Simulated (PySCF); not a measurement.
**C2H4Si2 (charge 0, multiplicity 1)**

Calculation: B3LYP-D3(BJ)/def2-TZVP (PySCF). In this run the bonds changed from the drawn structure C1=C[SiH]=[SiH]1.

* **HOMO**: -5.94 eV
* **dipole moment**: 2.37 D
* **LUMO**: -2.14 eV
* **HOMO–LUMO gap**: 3.81 eV
* **total energy**: -657.5880 Ha
* **cost**: very roughly 40 core-seconds

Bonded distances (Å): C1–C2 1.360, C1–Si3 2.072, C1–Si4 1.994, C1–H5 1.090, C2–Si3 1.797, C2–H6 1.080, Si3–Si4 2.321, Si3–H7 1.497, Si4–H8 1.526. Angles (°): C2–C1–Si3 58.9, C2–C1–Si4 119.4, C2–C1–H5 123.1, Si3–C1–Si4 69.6, Si3–C1–H5 151.0, Si4–C1–H5 117.4, C1–C2–Si3 80.7, C1–C2–H6 129.6, Si3–C2–H6 144.3, C1–Si3–C2 40.4, C1–Si3–Si4 53.6, C1–Si3–H7 125.9, C2–Si3–Si4 89.1, C2–Si3–H7 112.4, Si4–Si3–H7 140.4, C1–Si4–Si3 56.8, C1–Si4–H8 96.7, Si3–Si4–H8 93.8.
Charge 0, spin multiplicity 1.
